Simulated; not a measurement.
Results of a calculation; reference values are marked as such.
Task: The mean radii <r> (bohr) of the occupied orbitals of an atom or ion are listed with their occupations. Level of theory: scalar-relativistic Kohn-Sham, PBE, spin-polarised, spherical densities, point nucleus (a radial shooting solver on a logarithmic mesh with Libxc functionals).

| orbital | occ. | <r> |
|---|---|---|
| 1s down | 1 | 0.01236 |
| 1s up | 1 | 0.01236 |
| 2s up | 1 | 0.05189 |
| 2s down | 1 | 0.05189 |
| 2p up | 3 | 0.04936 |
| 2p down | 3 | 0.04936 |
| 3s up | 1 | 0.1341 |
| 3s down | 1 | 0.1341 |
| 3p up | 3 | 0.1401 |
| 3p down | 3 | 0.1400 |
| 3d up | 5 | 0.1278 |
| 3d down | 5 | 0.1278 |
| 4s up | 1 | 0.2886 |
| 4s down | 1 | 0.2886 |
| 4p up | 3 | 0.3140 |
| 4p down | 3 | 0.3140 |
| 4d up | 5 | 0.3247 |
| 4d down | 5 | 0.3246 |
| 4f up | 7 | 0.3156 |
| 4f down | 7 | 0.3155 |
| 5s up | 1 | 0.5890 |
| 5s down | 1 | 0.5876 |
| 5p up | 3 | 0.6668 |
| 5p down | 3 | 0.6651 |
| 5d up | 5 | 0.7701 |
| 5d down | 5 | 0.7684 |
| 6s up | 1 | 1.264 |
| 6s down | 1 | 1.276 |
| 6p up | 3 | 1.542 |
| 6p down | 3 | 1.565 |
| 5f up | 7 | 1.073 |
| 5f down | 1 | 1.092 |

Name the element and its charge. Open shells, if any, are filled with parallel spins first.

Result: Z = 98, californium, charge +4: Cf4+ in [Rn] 5f8. The 1s radius gives Z: for a bare nucleus <r> = (2 gamma + 1)/(2Z) with gamma = sqrt(1 - (Z/c)^2), 0.01223 bohr for Z = 98, and screening makes it slightly larger (0.01236 here). The occupations add up to 94, and the charge is Z minus that.

The run behind this needed 0.36 s (wall time) on one thread (processor not recorded).
